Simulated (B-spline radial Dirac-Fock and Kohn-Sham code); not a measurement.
# Lr²⁺: M4-N45N45 lines in intermediate coupling

System: the Lr²⁺ ion in the configuration [Rn] 5f14 7s1.

Input of the calculation (task.json; shells as n, l, electrons):

```json
{"items": [{
  "Z": 103,
  "q": 2,
  "cfg": [[1, 0, 2], [2, 0, 2], [2, 1, 6], [3, 0, 2], [3, 1, 6], [3, 2, 10], [4, 0, 2], [4, 1, 6], [4, 2, 10], [4, 3, 14], [5, 0, 2], [5, 1, 6], [5, 2, 10], [5, 3, 14], [6, 0, 2], [6, 1, 6], [7, 0, 1]],
  "A": 266,
  "rrms": 5.9465,
  "do": ["binding", "quiet", "double"]
}]}
```

Launch: `python xray_run.py task.json out`

These are calculated numbers from a B-spline atomic structure program; the model is Dirac-Fock (average of configuration) total-energy differences with a finite nucleus, the Breit interaction including its frequency dependence, and self-energy and vacuum-polarisation corrections. The two-hole levels come from diagonalising the Coulomb interaction among the jj configurations; intensities are independent-particle Coulomb rates. Kinetic energies are from the vacuum level. Correlation energy is missing from these numbers. Open outer shells are spectators and are not coupled to the holes.

```tsv
kinetic energy (eV)	J	leading jj holes (weight)	leading LS term (weight)
2712.7	0	N4N4 (1.00)	³P0 (0.54)
2726.6	2	N4N4 (1.00)	³F2 (0.63)
2799.0	4	N4N5 (1.00)	¹G4 (0.84)
2799.8	1	N4N5 (1.00)	³P1 (1.00)
2802.2	2	N4N5 (1.00)	³P2 (0.51)
2807.8	3	N4N5 (1.00)	³F3 (1.00)
2867.7	0	N5N5 (1.00)	¹S0 (0.54)
2879.5	2	N5N5 (1.00)	¹D2 (0.48)
2884.4	4	N5N5 (1.00)	³F4 (0.84)
```

The intensity is shared as follows: 2799.0 eV 28.6 %, 2726.6 eV 25.8 %, 2807.8 eV 14.3 %, 2802.2 eV 13.3 %, 2799.8 eV 8.9 %, 2712.7 eV 8.5 %, 2879.5 eV 0.4 %, 2884.4 eV 0.2 %, 2867.7 eV 0.1 %.

The strongest line, by its leading LS label ¹G4, lies at 2799.0 eV. The mean weight of the leading component is 1.00 in jj and 0.71 in LS coupling, so jj labels describe these levels better.

Run: 110 s of CPU time on 1 thread of Neoverse-N1 (shared host), peak memory 0.68 GiB.
